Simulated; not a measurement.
The numbers below are computed, except where a source is named.
B2+, configuration [He] 2s1 (the NIST ground configuration). Level of theory: non-relativistic Kohn-Sham, PBEsol, spin-polarised, spherical densities, point nucleus; open shells are filled with parallel spins first (a radial shooting solver on a logarithmic mesh with Libxc functionals).

Normalised radial functions P(r) = r R(r), r in bohr:

```
   r/bohr * 1s up, o 1s down, + 2s up (the largest magnitude, 1.56, reaches the edge; | marks zero, & curves that meet)
  0.02034                             | +    &
  0.02484                             | +     &
  0.03035                             | +      &
  0.03706                             |  +       &
  0.04527                             |  +         &
  0.05529                             |   +          &
  0.06753                             |    +           &
  0.08249                             |    +              &
   0.1007                             |     +               &
   0.1231                             |     +                 &
   0.1503                             |     +                   &
   0.1836                             |     +                    &
   0.2242                             |     +                    &
   0.2739                             |    +                    &
   0.3345                             |   +                   &
   0.4086                             |+                   &
    0.499                            +|                &
   0.6095                        +    |            &
   0.7444                     +       |        &
   0.9093                  +          |    &
    1.111                +            |  &
    1.356               +             |&
    1.657               +             &
    2.024                  +          &
    2.472                     +       &
    3.019                        +    &
    3.687                           + &
    4.504                            +&
    5.501                             &
```

1s up: eigenvalue -210.10 eV, 0 radial nodes, <r> = 0.329 bohr, 90 % of the charge inside 0.591 bohr. 1s down: eigenvalue -209.35 eV, 0 radial nodes, <r> = 0.329 bohr, 90 % of the charge inside 0.591 bohr. 2s up: eigenvalue -32.459 eV, 1 radial node at r = 0.456 bohr, <r> = 1.63 bohr, 90 % of the charge inside 2.50 bohr.

The calculation behind this needed 0.08 s of wall time on one thread of Arm Neoverse N1. The host was shared with other jobs, which can slow a run.
